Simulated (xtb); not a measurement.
Someone meant to run xtb 6.7.1 with GFN2-xTB with ALPB(water) on C₆H₆O₂S (SMILES c1scc2c1OCCO2), singlet, geometry from GFN2-xTB.

Input for xtb:
```
$ xtb mol.xyz --gfn 2 --chrg 0 --uhf 0 --alpb water --json

# file mol.xyz
15

C     1.24515845   -1.21035131   -0.24687792
S     2.43614562   -0.02416596    0.11673198
C     1.23956265    1.18570350    0.36593747
C    -0.01279689    0.69317131    0.17319855
Cc    -0.00989653   -0.69294620   -0.17428595
O    -1.15914241   -1.39795596   -0.39682423
C    -2.29738850   -0.71485274    0.09234226
C    -2.26343624    0.76009498   -0.31088179
O    -1.16387440    1.42099971    0.28551301
H     1.52947257   -2.21123613   -0.49466335
H     1.51863873    2.18099963    0.64071869
H    -3.16362538   -1.21775080   -0.33917038
H    -2.33471696   -0.78948214    1.18813955
H    -2.19434622    0.83440931   -1.40515717
H    -3.15683587    1.28044820    0.03631494
```

The log (banner, timings and long lists left out):

```
########################################################################
[ERROR] Program stopped due to fatal error
-2- reading geometry input 'mol.xyz' failed
-1- Error: Cannot map symbol to atomic number
 --> mol.xyz:7:1-2
  |
7 | Cc    -0.00989653   -0.69294620   -0.17428595
  | ^^ unknown element
  |
########################################################################
```

### Question
Why isn't this the intended calculation, and what should change?

### Answer
The element symbol of atom 5 was typed as Cc. The program stops before any SCF cycle: `-1- Error: Cannot map symbol to atomic number`. Mend: type C.
```diff
-Cc    -0.00989653   -0.69294620   -0.17428595
+C     -0.00989653    -0.69294620    -0.17428595
```
The mended run converges to -27.27267 Eh.
